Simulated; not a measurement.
A set of 12 reactions (group exchange), with CCSD(T)/CBS values in kJ/mol:

```tsv
reaction	ΔE
`[OH][GeH2][NH][SiH](O)Cl` + `C[SiH3]` → `C[SiH2][GeH2][OH]` + `N[SiH](O)Cl`	28.2
`C[SiH2]Br` + `C=NC` → `C=NC[SiH2]C` + HBr	106.8
`B/C=C(/B)CF` + `C=N[SiH2]C` → `B[SiH](C)N=C` + `B/C=C/CF`	55.8
`BSCN` + `BNC` → `CNBCN` + `BS`	-29.6
`FB(F)[SiH3]` + `BF` → `FBB(F)F` + SiH₄	9.7
`CCF` + `CCCCC(C)C` → `CCC(C)CC(C)C` + `CF`	12.8
`[BH2][GaH][CH2]CF` + `C#COCC` → `[BH2][GaH][O]CC` + `C#CCCF`	-131.5
`[F][Zn][CH2]BCl` + `CC(O)(F)F` → `CC(O)(F)BCl` + `F[CH2][Zn][F]`	167.0
`[CH3][GeH2][SiH2]P` + CH₃SH → `[CH3][GeH2][CH2]S` + `[SiH3]P`	30.5
`C[SiH2]SCF` + `CC(Cl)Cl` → `C[SiH2]C(Cl)Cl` + `CSCF`	81.3
`C[SiH2][SiH2]Cl` + `[SiH3][GaH][SH]` → `[CH3][Ga]([SiH3])[SH]` + `[SiH3][SiH2]Cl`	3.0
`O[Si](O)(F)[SeH]` + `BOCO` → `OCOB[SeH]` + `O[SiH](O)F`	-6.2
```

Program: an electronic-structure code. Geometries: PBE0-D4/def2-TZVP. ΔE: electronic, gas phase. CCSD(T)/CBS adds triple-zeta CCSD(T) − MP2 to the extrapolated MP2 energy (def2 sets, frozen cores). This one scheme is used for every species. Double bonds are as drawn, so ΔE can hold a change between cis and trans. Functionals use def2-TZVPP. B3LYP here is the variant with VWN-RPA as its local correlation; programs differ in this. For Br, Ga, Ge, Se outer-core shells are correlated without core-valence functions, which leaves a few kJ/mol of doubt a bond. Scalar relativity is left out up to krypton. One conformer a species, not always the lowest. Close contacts that the SMILES don't draw, and that count in the energies: F···B 1.81 Å in `B/C=C(/B)CF`.

Q: Give the mean, mean absolute and largest difference (level minus CCSD(T)/CBS, kJ/mol) for: PBE-D4, r2SCAN-D4, ωB97M-V, PBE, r2SCAN, PBE0, B3LYP, HF/def2-TZVPP, MP2/def2-TZVPP, SCS-MP2/def2-TZVPP, CCSD(T)/def2-TZVPP, SCS-MP2/def2-QZVPP, MP2/CBS(def2), CCSD/CBS(def2). (An estimate is asked.)

A: Computed: 
| level | mean | mean absolute | largest |
| --- | --- | --- | --- |
| PBE-D4 | 0.9 | 6.8 | 19.1 |
| r2SCAN-D4 | 3.2 | 4.6 | 13.5 |
| ωB97M-V | 2.0 | 3.2 | 10.9 |
| PBE | 1.0 | 6.8 | -20.4 |
| r2SCAN | 3.4 | 4.8 | 13.2 |
| PBE0 | 2.2 | 5.2 | -15.2 |
| B3LYP | 0.0 | 4.7 | 15.5 |
| HF/def2-TZVPP | 1.5 | 9.1 | -21.5 |
| MP2/def2-TZVPP | 1.3 | 4.2 | 12.3 |
| SCS-MP2/def2-TZVPP | 0.0 | 2.9 | 9.2 |
| CCSD(T)/def2-TZVPP | -0.2 | 2.3 | -5.3 |
| SCS-MP2/def2-QZVPP | 0.1 | 2.5 | -7.2 |
| MP2/CBS(def2) | 1.5 | 3.4 | 7.8 |
| CCSD/CBS(def2) | -0.5 | 1.7 | -5.2 |

The largest T1 diagnostic in the set is 0.016, for `F[CH2][Zn][F]` (customary mark 0.02).

CCSD(T)/CBS is a level of theory with its own doubt, and the functionals carry their triple-zeta basis error, so these figures describe this set and don't rank the functionals.

Wall-clock times of runs on species here (2 to 26 atoms): PBE-D4/def2-TZVPP single point (48 runs), 0.4 to 17 s each on 2 to 6 threads, plus one NVIDIA H100 GPU for 4 of the runs; B97M-V/def2-TZVPP single point (32 runs), 0.9 to 17 s each on 2 to 6 threads, plus one NVIDIA H100 GPU for 2 of the runs; MP2/def2-QZVPP single point (36 runs), 4.6 s to 1.9 min each on 2 to 6 threads, plus one NVIDIA H100 GPU for 4 of the runs; PBE0-D4/def2-TZVP vibrational analysis (30 runs), 2.1 s to 7.8 min each on 2 to 4 threads. They ran on various AMD EPYC, Arm Neoverse and Intel Xeon processors (where recorded). Some hosts and some GPUs were shared, so the times are rough. The program was a development build.
